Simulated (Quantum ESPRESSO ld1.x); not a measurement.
ld1.x (Quantum ESPRESSO 7.5) input

```
 &input
    zed=97.0,
    iswitch=1,
    rel=1,
    lsd=1,
    dft='PZ',
    config='[Rn] 5f9 7s1',
    isic=1,
    verbosity='high',
    prefix='ld1',
    max_out_wfc=37,
    file_charge='ld1.rho',
 /
```

Command: `OMP_NUM_THREADS=1 ld1.x < ld1.in > ld1.out`

Output:

```
     Program LD1 v.7.5 starts

     --------------------------- All-electron run ----------------------------

     scalar relativistic calculation

     atomic number is 97.00
     dft =PZ   lsd =1 sic =1 latt =0  beta=0.20 tr2=1.0E-14
     Exchange-correlation= PZ
                           (   1   1   0   0   0   0   0)
     mesh =2149 r(mesh) = 100.41273 a.u. xmin = -8.00 dx = 0.00800
     1 Ry =  13.60569312 eV, c = 137.03599908

     n l     nl                  e(Ry)          e(Ha)          e(eV)
     1 0     1S 1( 1.00)   -9786.076500034   -4893.038250017-133146.3537376
     2 0     2S 1( 1.00)   -1868.648158823    -934.324079411 -25424.2534038
     2 1     2P 1( 3.00)   -1524.987200080    -762.493600040 -20748.5078608
     3 0     3S 1( 1.00)    -481.403053170    -240.701526585  -6549.8222099
     3 1     3P 1( 3.00)    -386.584273613    -193.292136807  -5259.7469930
     4 0     4S 1( 1.00)    -127.546032935     -63.773016468  -1735.3521832
     4 1     4P 1( 3.00)     -96.527910290     -48.263955145  -1313.3291252
     3 2     3D 1( 5.00)    -312.455211196    -156.227605598  -4251.1697182
     5 0     5S 1( 1.00)     -29.920284759     -14.960142380   -407.0862126
     5 1     5P 1( 3.00)     -20.000622145     -10.000311073   -272.1223272
     4 2     4D 1( 5.00)     -67.968719067     -33.984359533   -924.7615336
     6 0     6S 1( 1.00)      -5.038050076      -2.519025038    -68.5461633
     5 2     5D 1( 5.00)     -10.278778693      -5.139389346   -139.8499086
     4 3     4F 1( 7.00)     -38.767795496     -19.383897748   -527.4627286
     6 1     6P 1( 3.00)      -2.663370746      -1.331685373    -36.2370050
     5 3     5F 1( 7.00)      -1.383205659      -0.691602829    -18.8194717
     7 0     7S 1( 1.00)      -0.892872790      -0.446436395    -12.1481532
     1 0     1S 2( 1.00)   -9786.075878744   -4893.037939372-133146.3452845
     2 0     2S 2( 1.00)   -1868.645205988    -934.322602994 -25424.2132284
     2 1     2P 2( 3.00)   -1524.984448142    -762.492224071 -20748.4704188
     3 0     3S 2( 1.00)    -481.360314763    -240.680157381  -6549.2407243
     3 1     3P 2( 3.00)    -386.539684033    -193.269842016  -5259.1403208
     4 0     4S 2( 1.00)    -127.513768345     -63.756884173  -1734.9132011
     4 1     4P 2( 3.00)     -96.498104579     -48.249052289  -1312.9235979
     3 2     3D 2( 5.00)    -312.419064142    -156.209532071  -4250.6779125
     5 0     5S 2( 1.00)     -29.786551251     -14.893275625   -405.2666755
     5 1     5P 2( 3.00)     -19.834365322      -9.917182661   -269.8602879
     4 2     4D 2( 5.00)     -67.936174515     -33.968087258   -924.3187424
     6 0     6S 2( 1.00)      -4.857896680      -2.428948340    -66.0950515
     5 2     5D 2( 5.00)     -10.086223006      -5.043111503   -137.2300550
     4 3     4F 2( 7.00)     -38.722928630     -19.361464315   -526.8522838
     6 1     6P 2( 3.00)      -2.524649229      -1.262324615    -34.3496027
     5 3     5F 2( 2.00)      -1.186005307      -0.593002654    -16.1364243
     7 0     7S 2( 0.00)      -0.816426788      -0.408213394    -11.1080523

     final scf error:  2.1E-16 reached in  64 iterations

     Etot =  -64179.517050 Ry,  -32089.758525 Ha, -873206.813760 eV
     Total magnetization:    6.00 Bohr mag.

     Ekin =   77501.203577 Ry,   38750.601789 Ha, 1054457.592534 eV
     Encl = -164266.305240 Ry,  -82133.152620 Ha,-2234956.939548 eV
     Eh   =   23651.722216 Ry,   11825.861108 Ha,  321798.074301 eV
     Exc  =   -1066.137603 Ry,    -533.068801 Ha,  -14505.541047 eV

     SIC information:
     Esich=    -542.334778 Ry,    -271.167389 Ha,   -7378.840564 eV
     Esicxc=    486.170793 Ry,     243.085396 Ha,    6614.690615 eV
     Esictot=   -56.163985 Ry,     -28.081993 Ha,    -764.149949 eV

     tot-Exc= -1009.973617 Ry,    -504.986809 Ha,  -13741.391098 eV
     int-Exc=  -523.802824 Ry,    -261.901412 Ha,   -7126.700483 eV
     int-Eh=  23109.387438 Ry,   11554.693719 Ha,  314419.233736 eV

     normalization and overlap integrals

     s(1S/1S) =  1.000000  <r> =   0.0126  <r2> =    0.0002  r(max) =   0.0073
     s(1S/2S) = -0.060931
     s(1S/3S) = -0.026630
     s(1S/4S) = -0.013673
     s(1S/5S) = -0.007060
     s(1S/6S) = -0.003157
     s(1S/7S) = -0.001048
     s(2S/2S) =  1.000000  <r> =   0.0528  <r2> =    0.0033  r(max) =   0.0446
     s(2S/3S) = -0.017477
     s(2S/4S) = -0.008552
     s(2S/5S) = -0.004399
     s(2S/6S) = -0.001976
     s(2S/7S) = -0.000659
     s(2P/2P) =  1.000000  <r> =   0.0500  <r2> =    0.0031  r(max) =   0.0386
     s(2P/3P) = -0.012047
     s(2P/4P) = -0.005684
     s(2P/5P) = -0.002826
     s(2P/6P) = -0.001109
     s(3S/3S) =  1.000000  <r> =   0.1365  <r2> =    0.0214  r(max) =   0.1261
     s(3S/4S) = -0.006444
     s(3S/5S) = -0.003040
     s(3S/6S) = -0.001388
     s(3S/7S) = -0.000475
     s(3P/3P) =  1.000000  <r> =   0.1420  <r2> =    0.0234  r(max) =   0.1302
     s(3P/4P) = -0.004865
     s(3P/5P) = -0.002196
     s(3P/6P) = -0.000895
     s(4S/4S) =  1.000000  <r> =   0.2939  <r2> =    0.0975  r(max) =   0.2806
     s(4S/5S) = -0.002754
     s(4S/6S) = -0.000913
     s(4S/7S) = -0.000349
     s(4P/4P) =  1.000000  <r> =   0.3193  <r2> =    0.1157  r(max) =   0.3016
     s(4P/5P) = -0.002095
     s(4P/6P) = -0.000584
     s(3D/3D) =  1.000000  <r> =   0.1294  <r2> =    0.0196  r(max) =   0.1066
     s(3D/4D) = -0.002495
     s(3D/5D) = -0.001051
     s(5S/5S) =  1.000000  <r> =   0.6012  <r2> =    0.4042  r(max) =   0.5719
     s(5S/6S) = -0.001814
     s(5S/7S) = -0.000310
     s(5P/5P) =  1.000000  <r> =   0.6808  <r2> =    0.5205  r(max) =   0.6397
     s(5P/6P) = -0.001457
     s(4D/4D) =  1.000000  <r> =   0.3301  <r2> =    0.1253  r(max) =   0.3040
     s(4D/5D) = -0.000879
     s(6S/6S) =  1.000000  <r> =   1.3273  <r2> =    1.9723  r(max) =   1.2036
     s(6S/7S) = -0.002389
     s(5D/5D) =  1.000000  <r> =   0.7911  <r2> =    0.7113  r(max) =   0.7155
     s(4F/4F) =  1.000000  <r> =   0.3212  <r2> =    0.1201  r(max) =   0.2611
     s(4F/5F) =  0.001877
     s(6P/6P) =  1.000000  <r> =   1.6822  <r2> =    3.2003  r(max) =   1.4700
     s(5F/5F) =  1.000000  <r> =   1.2156  <r2> =    1.8308  r(max) =   0.9024
     s(7S/7S) =  1.000000  <r> =   3.5732  <r2> =   14.3461  r(max) =   3.1183
     s(1S/1S) =  1.000000  <r> =   0.0126  <r2> =    0.0002  r(max) =   0.0073
     s(1S/2S) = -0.060932
     s(1S/3S) = -0.026631
     s(1S/4S) = -0.013671
     s(1S/5S) = -0.007076
     s(1S/6S) = -0.003128
     s(1S/7S) = -0.001027
     s(2S/2S) =  1.000000  <r> =   0.0528  <r2> =    0.0033  r(max) =   0.0446
     s(2S/3S) = -0.017478
     s(2S/4S) = -0.008551
     s(2S/5S) = -0.004408
     s(2S/6S) = -0.001958
     s(2S/7S) = -0.000646
     s(2P/2P) =  1.000000  <r> =   0.0500  <r2> =    0.0031  r(max) =   0.0386
     s(2P/3P) = -0.012048
     s(2P/4P) = -0.005684
     s(2P/5P) = -0.002834
     s(2P/6P) = -0.001089
     s(3S/3S) =  1.000000  <r> =   0.1364  <r2> =    0.0213  r(max) =   0.1261
     s(3S/4S) = -0.006443
     s(3S/5S) = -0.003047
     s(3S/6S) = -0.001376
     s(3S/7S) = -0.000466
     s(3P/3P) =  1.000000  <r> =   0.1420  <r2> =    0.0234  r(max) =   0.1302
     s(3P/4P) = -0.004865
     s(3P/5P) = -0.002201
     s(3P/6P) = -0.000879
     s(4S/4S) =  1.000000  <r> =   0.2939  <r2> =    0.0975  r(max) =   0.2806
     s(4S/5S) = -0.002760
     s(4S/6S) = -0.000905
     s(4S/7S) = -0.000343
     s(4P/4P) =  1.000000  <r> =   0.3192  <r2> =    0.1157  r(max) =   0.3016
     s(4P/5P) = -0.002101
     s(4P/6P) = -0.000576
     s(3D/3D) =  1.000000  <r> =   0.1294  <r2> =    0.0196  r(max) =   0.1066
     s(3D/4D) = -0.002495
     s(3D/5D) = -0.001054
     s(5S/5S) =  1.000000  <r> =   0.6003  <r2> =    0.4030  r(max) =   0.5719
     s(5S/6S) = -0.001798
     s(5S/7S) = -0.000313
     s(5P/5P) =  1.000000  <r> =   0.6796  <r2> =    0.5188  r(max) =   0.6397
     s(5P/6P) = -0.001441
     s(4D/4D) =  1.000000  <r> =   0.3301  <r2> =    0.1253  r(max) =   0.3040
     s(4D/5D) = -0.000884
     s(6S/6S) =  1.000000  <r> =   1.3354  <r2> =    1.9975  r(max) =   1.2132
     s(6S/7S) = -0.002255
     s(5D/5D) =  1.000000  <r> =   0.7899  <r2> =    0.7094  r(max) =   0.7155
     s(4F/4F) =  1.000000  <r> =   0.3211  <r2> =    0.1200  r(max) =   0.2611
     s(4F/5F) =  0.001850
     s(6P/6P) =  1.000000  <r> =   1.7007  <r2> =    3.2726  r(max) =   1.4818
     s(5F/5F) =  1.000000  <r> =   1.2451  <r2> =    1.9443  r(max) =   0.9024
     s(7S/7S) =  1.000000  <r> =   3.6568  <r2> =   15.0912  r(max) =   3.1433

     ------------------------ End of All-electron run ------------------------
```

Run on one thread of a shared host, so times are rough (Intel(R) Xeon(R) Processor @ 2.60GHz): 5.6 s of CPU time, 5.7 s wall, 64 iterations on 2149 mesh points.
